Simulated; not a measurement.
Reaction (formal exchange of groups at a B–N bond): `NB(Cl)Cl` + `FC(F)F` → `FC(F)(F)B(Cl)Cl` + NH₃

Calculated with an electronic-structure code (gas phase, PBE0-D4/def2-TZVP geometries, no zero-point term in ΔE). CCSD(T)/CBS adds triple-zeta CCSD(T) − MP2 to the extrapolated MP2 energy (def2 sets, frozen cores). This one scheme is used for every species. Functionals use def2-TZVPP. HSE06 is defined as in plane-wave codes. One conformer a species, not always the lowest.

| level | ΔE (kJ/mol) | difference from CCSD(T)/CBS |
| --- | --- | --- |
| LDA (SPW92) | 150.7 | -0.3 |
| BLYP-D4 | 143.9 | -7.1 |
| HSE06-D4 | 152.8 | 1.8 |
| PBE-QIDH | 159.3 | 8.3 |
| PBE | 146.9 | -4.1 |
| BLYP | 149.3 | -1.7 |
| r2SCAN | 150.3 | -0.7 |
| PBE0 | 155.3 | 4.3 |
| r2SCANh | 153.3 | 2.3 |
| BHLYP | 163.6 | 12.6 |
| RPA@PBE/def2-TZVPP | 144.9 | -6.1 |
| CCSD(T)/def2-SVP | 156.1 | 5.1 |
| HF/def2-TZVPP | 172.5 | 21.5 |
| MP2/def2-TZVPP | 157.2 | 6.2 |
| SCS-MP2/def2-TZVPP | 157.1 | 6.1 |
| SCS-MP2/def2-QZVPP | 157.0 | 6.0 |
| CCSD(T)/CBS | 151.0 | 0 |

Largest T1 diagnostic among the species: 0.013.

At CCSD(T), def2-SVP lies +5.1 kJ/mol from the extrapolated value and def2-TZVPP +0.9 kJ/mol. In def2-TZVPP, CCSD(T) changes the Hartree–Fock value by −20.5 kJ/mol (the triples alone add −3.4 kJ/mol) and MP2 changes it by −15.3 kJ/mol.

CCSD(T)/CBS has its own doubt, a few kJ/mol and more with outer-core shells, so smaller differences from it don't rank the levels.

Wall times of runs on species here (4 to 7 atoms): BLYP-D4/def2-TZVPP single point (4 runs), 0.46 to 2.5 s each; PBE0-D4/def2-TZVPP single point (4 runs), 0.46 to 3.7 s each; MP2/def2-QZVPP single point (2 runs), 10 to 20 s each; PBE0-D4/def2-TZVP vibrational analysis (4 runs), 7.5 s to 2.5 min each. They ran on 2 to 4 threads of various AMD EPYC and Arm Neoverse processors (where recorded). Some hosts were shared, and the program was a development build.
